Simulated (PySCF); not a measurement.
Computed structure and properties of [Dy(Cp)H2]−

System: [Dy(Cp)H2]− (singlet in the valence; each metal's 4f electrons, 10 of them, lie in its core potential, out of spins and levels); start: template (C1). Method: PySCF 2.14.0, RKS PBE0, Dy lcecp-0-SVP with ECP56, C def2-SVP, H def2-SVP; non-relativistic Hamiltonian with scalar-relativistic core potentials where named; density fitting; no spin-orbit coupling.

Input of the relaxation:

```python
mol = gto.M(atom='''
Dy    -0.00000    -0.00000    -0.67572
C      1.16880     0.31320     1.76868
C      0.06330     1.20830     1.76868
C     -1.12960     0.43360     1.76868
C     -0.76150    -0.94030     1.76868
C      0.65900    -1.01480     1.76868
H      2.22160     0.59530     1.81868
H      0.12040     2.29680     1.81868
H     -2.14720     0.82420     1.81868
H     -1.44740    -1.78740     1.81868
H      1.25270    -1.92890     1.81868
H      1.75050    -0.00000    -2.23982
H     -1.75050    -0.00000    -2.23982''',
    basis={'Dy': 'lcecp-0-SVP', 'C': 'def2-SVP', 'H': 'def2-SVP'},
    ecp={'Dy': 'lcecp-0-SVP'},
    charge=-1, spin=0)
mf = dft.RKS(mol, xc='PBE0')
mf.grids.atom_grid = (50, 194)  # f atoms: unpruned, at least (60, 302)
mf = mf.density_fit()  # fitting sets: Dy AutoAux, C def2-universal-JKFIT, H def2-universal-JKFIT
mf.conv_tol = 1e-08; mf.max_cycle = 55
mf.kernel(dm0)  # dm0: converged density of the start geometry
# quasi-Newton relaxation in Cartesian coordinates to a largest gradient under 0.00045 Eh/bohr, steps kept in the point group
```

Run from Python with OMP_NUM_THREADS=4; the lines above give its settings. Where DIIS fails, smearing, a level shift and second-order steps follow.
It took 2.1 min on 4 threads of Intel(R) Xeon(R) Processor @ 2.50GHz (Skylake/Cascade Lake), on a shared host, from the converged density of the start.

Course of the relaxation:

| step | energy above end (eV) | largest force component within the symmetry (eV/Å) |
| --- | --- | --- |
| 0 | 0.2934 | 2.362 |
| 1 | 0.1797 | 1.840 |
| 2 | 0.0460 | 0.811 |
| 3 | 0.0123 | 0.304 |
| 4 | 0.0041 | 0.090 |
| 5 | 0.0014 | 0.026 |
| 6 | 0.0007 | 0.018 |
| 7 | 0.0005 | 0.024 |
| 8 | 0.0002 | 0.030 |
| 9 | 0.0001 | 0.020 |
| 10 | 0.0000 | 0.006 |

Relaxed geometry (C1):

```xyz
13

Dy   -0.0001    0.0004   -0.8694
C     1.1638    0.3106    1.7763
C     0.0630    1.2010    1.7744
C    -1.1251    0.4303    1.7772
C    -0.7585   -0.9353    1.7783
C     0.6563   -1.0093    1.7775
H     2.2187    0.5905    1.7746
H     0.1207    2.2920    1.7957
H    -2.1454    0.8183    1.7779
H    -1.4489   -1.7815    1.7922
H     1.2543   -1.9234    1.7932
H     1.9247    0.0034   -2.0821
H    -1.9235    0.0031   -2.0843
```

| contact | Å |
| --- | --- |
| Dy1–C3 (Cp) | 2.904 |
| Dy1–H12 (H) | 2.275 |
| Dy1–H13 (H) | 2.275 |

On the finer grid (75, 302):

The HOMO is not given (4f levels lie in the core), the LUMO is not given (4f levels lie in the core) and the dipole about the centre of mass is 3.84 D. The set of Mulliken populations of Dy1 outside the core potential is s 2.58, p 6.59, d 0.70, f 0.01. The D3(BJ) dispersion energy (not in the energies) is -0.288 eV.

| atom | Mulliken (e) | Löwdin (e) | spin (e) |
| --- | --- | --- | --- |
| Dy1 | 0.12 | -0.03 | 0.00 |
| C2 | -0.08 | -0.10 | 0.00 |
| C3 | -0.14 | -0.12 | 0.00 |
| C4 | -0.09 | -0.10 | 0.00 |
| C5 | -0.12 | -0.11 | 0.00 |
| C6 | -0.13 | -0.11 | 0.00 |
| H7 | 0.00 | 0.03 | 0.00 |
| H8 | -0.01 | 0.03 | 0.00 |
| H9 | 0.00 | 0.03 | 0.00 |
| H10 | 0.00 | 0.03 | 0.00 |
| H11 | -0.01 | 0.03 | 0.00 |
| H12 | -0.27 | -0.28 | 0.00 |
| H13 | -0.27 | -0.28 | 0.00 |

The 4f levels lie in the core potential and are missing. Their spin isn't counted.

On the grid (50, 194), as all that follows. Harmonic modes: 1 unstable but soft, so probably a saddle point, though modes this soft are near the noise (counted below −25 cm⁻¹); lowest -28 cm⁻¹ (negative: unstable), highest 3245 cm⁻¹, zero-point energy 2.413 eV.

Taking off one Cp (charge -1, singlet; the rest: singlet) in vacuum, both parts rigid, costs 3.07 eV; the small basis without counterpoise inflates it.

Rigid scan of Cp along the line from its metal, all other atoms held (where the atom bridges, its other bond changes as well):

(distance to the ring centre (Å), energy (eV)): (2.35, 0.353), (2.45, 0.139), (2.55, 0.031), (2.65, 0.000), (2.75, 0.024), (2.85, 0.086), (3.05, 0.278), (3.35, 0.630), (3.75, 1.082), (4.25, 1.535)

Taking off one H (charge -1, singlet; the rest: singlet) in vacuum, both parts rigid, costs 3.83 eV; the small basis without counterpoise inflates it.

Rigid scan of H along the line from its metal, all other atoms held (where the atom bridges, its other bond changes as well):

```csv
distance to H12 (Å),energy (eV)
1.97,0.238
2.07,0.095
2.17,0.021
2.27,0.000
2.37,0.017
2.47,0.062
2.67,0.206
2.97,0.487
3.37,0.881
3.87,1.327
```

One start shape was tried, so this needn't be the lowest isomer.

An lcecp potential fixes the number of 4f electrons, so in runs with it no electron can move into or out of that shell; real Dy(II) is rare or takes another configuration.
